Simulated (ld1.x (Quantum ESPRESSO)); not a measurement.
# What one change does to a pseudopotential (Fr (Z = 87), TM)

ld1.x (Quantum ESPRESSO) 7.5 input, shortened:

```
&input
   title='Fr', zed=87., rel=1, dft='PZ', iswitch=3,
   config='[Rn] 5f-2 6d0 7s0 7p0'
 /
 &inputp
   pseudotype=2, tm=.true., lloc=2,
   nlcc=.true.
 /
4
6S  1  0   2.00   0.00  2.05  2.05  0.0
6P  2  1   6.00   0.00  3.75  3.75  0.0
5F  4  3  -2.00   0.35  4.60  4.60  0.0
6D  3  2   0.00   0.00  4.20  4.20  0.0
 &test
   configts(1)='6s2 6p6 6d0 7s0 7p0'
 /
```

Change: wave 6d (bound): rc 4.20 bohr becomes 6d (bound): rc 4.38 bohr.

Cutoffs: the cutoffs (Ry, on a coarse ladder) from which the occupation-weighted sum of valence levels, in a spherical-Bessel basis at the reference potential, stays within 10 and 1 mRy of its value at 400 Ry; they do not see the model core or the augmentation charge, which bear on the density cutoff. Errors are all-electron minus pseudo energies relative to the spin-unpolarised reference configuration.

Predict the effect on cutoff, ghosts and configuration errors.

The potential gets neither clearly harder nor softer (35 Ry and 55 Ry → 35 Ry and 55 Ry); the errors of the 9 common tests hardly move; neither file shows a bound ghost.

```tsv
quantity	base	changed
cutoff, loose	35 Ry	35 Ry
cutoff, tight	55 Ry	55 Ry
bound ghosts	none	none
error for 6s2 6p6 6d0 7s1 7p0, meV [ΔE -4.19 eV]	+171	+160
error for 6s2 6p6 6d0 7s0.5 7p0, meV [ΔE -2.57 eV]	+116	+109
error for 6s2 6p6 6d0 7s0 7p1, meV [ΔE -2.46 eV]	+16	+16
error for 6s2 6p5 6d0 7s1 7p0, meV [ΔE 12.25 eV]	+443	+415
error for 6s1 6p6 6d0 7s1 7p0, meV [ΔE 29.39 eV]	+598	+564
error for 6s2 6p6 6d0.5 7s0.5 7p0, meV [ΔE -3.19 eV]	+91	+85
error for 6s2 6p6 6d1 7s0 7p0, meV [ΔE -2.20 eV]	0.0	0.0
error for 6s2 6p6 6d0 7s1 7p0 (spin-polarised), meV [ΔE -4.30 eV]	+168	+158
error for 6s2 6p6 6d0 7s0.5 7p0 (spin-polarised), meV [ΔE -2.60 eV]	+114	+107
s: phases at 5.03 bohr within 0.05 rad from the reference energy up to (Ry; the scan ends near 5)	-0.7	-0.7
p: phases at 5.03 bohr within 0.05 rad from the reference energy up to (Ry; the scan ends near 5)	-0.3	-0.3
d: phases at 5.03 bohr within 0.05 rad from the reference energy up to (Ry; the scan ends near 5)	0.6	0.6
f: phases at 5.03 bohr within 0.05 rad from the reference energy up to (Ry; the scan ends near 5)	0.4	0.4
```

Run times: of two timed runs behind this, the shorter took 2.8 s of wall time and the longer 4.1 s, on one thread (processor not recorded).
